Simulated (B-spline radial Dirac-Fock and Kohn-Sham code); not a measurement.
Electron momentum distribution of At³⁺: Compton profiles

System: the At³⁺ ion, [Xe] 4f14 5d10 6s2 6p2, inside a Watson sphere of charge -3 and radius 1.6 Å (a model of the Madelung potential; inside it an electron's potential energy is raised by 27.0 eV).

Input of the calculation (task.json; shells as n, l, electrons):

```json
{"items": [{
  "Z": 85,
  "q": 3,
  "cfg": [[1, 0, 2], [2, 0, 2], [2, 1, 6], [3, 0, 2], [3, 1, 6], [3, 2, 10], [4, 0, 2], [4, 1, 6], [4, 2, 10], [4, 3, 14], [5, 0, 2], [5, 1, 6], [5, 2, 10], [6, 0, 2], [6, 1, 2]],
  "A": 210,
  "rrms": 5.5391,
  "watson": [-3, 1.6],
  "do": ["scatter"],
  "s": [0.0, 0.05, 0.1, 0.15, 0.2, 0.25, 0.3, 0.35, 0.4, 0.45, 0.5, 0.6, 0.7, 0.8, 0.9, 1.0, 1.1, 1.2, 1.4, 1.6, 1.8, 2.0, 2.5, 3.0, 3.5, 4.0, 5.0, 6.0],
  "pz": [0, 0.1, 0.2, 0.3, 0.4, 0.5, 0.6, 0.8, 1.0, 1.2, 1.4, 1.6, 1.8, 2.0, 2.5, 3.0, 4.0, 5.0, 7.0, 10.0, 15.0, 20.0, 30.0, 40.0, 60.0, 100.0],
  "hv_scatter": [1000, 5000, 10000, 17479.3, 20000, 50000, 100000, 500000]
}]}
```

Run with: `python xray_run.py task.json out`

Method: the impulse approximation on Dirac-Fock densities. Computed with a radial finite-basis atomic code. pz is in atomic units of momentum; subshell profiles are per electron, for a selection of subshells; open shells are spread over both j values by their weights.

```tsv
pz	J total	J 3p1/2	J 3d3/2	J 5p3/2	J 6p3/2
0	9.490	0.0383	0.0270	0.212	0.630
0.1	9.445	0.0383	0.0270	0.212	0.629
0.2	9.307	0.0383	0.0270	0.212	0.622
0.3	9.077	0.0383	0.0270	0.212	0.596
0.4	8.769	0.0383	0.0270	0.211	0.546
0.5	8.411	0.0383	0.0270	0.211	0.474
0.6	8.039	0.0383	0.0270	0.209	0.390
0.8	7.365	0.0383	0.0270	0.205	0.231
1	6.854	0.0383	0.0270	0.196	0.120
1.2	6.473	0.0383	0.0270	0.184	0.0582
1.4	6.149	0.0383	0.0270	0.167	0.0309
1.6	5.828	0.0383	0.0270	0.148	0.0218
1.8	5.488	0.0382	0.0270	0.128	0.0200
2	5.134	0.0382	0.0270	0.107	0.0199
2.5	4.276	0.0381	0.0270	0.0613	0.0162
3	3.601	0.0380	0.0270	0.0319	0.00918
4	2.833	0.0374	0.0270	0.0132	0.00216
5	2.405	0.0364	0.0269	0.0124	0.00149
7	1.683	0.0326	0.0264	0.00653	0.000917
10	0.9626	0.0235	0.0241	0.00130	0.000164
15	0.4747	0.00914	0.0169	0.000893	0.000109
20	0.2686	0.00282	0.00948	0.000253	3.13e-05
30	0.1058	0.00141	0.00226	7.53e-05	8.95e-06
40	0.04998	0.00114	0.000519	5.59e-05	6.69e-06
60	0.01617	0.000374	3.89e-05	1.31e-05	1.57e-06
100	0.003602	3.99e-05	< 1e-6	< 1e-6	< 1e-6
```

J(0) = 9.490. The 6s1/2 subshell gives the largest part, 16 %.

Mean momentum ⟨p⟩ by subshell (a.u.): 1s1/2 96.3, 2s1/2 34.3, 2p1/2 44.8, 2p3/2 37.7, 3s1/2 17.2, 3p1/2 20.5, 3p3/2 18.3, 3d3/2 22.1, 3d5/2 21.4, 4s1/2 9.05, 4p1/2 10.2, 4p3/2 9.28, 4d3/2 10.4, 4d5/2 10.1, 4f5/2 10.7, 4f7/2 10.6, 5s1/2 4.16, 5p1/2 4.43, 5p3/2 4.02, 5d3/2 3.90, 5d5/2 3.76, 6s1/2 1.60, 6p1/2 1.55, 6p3/2 1.33.
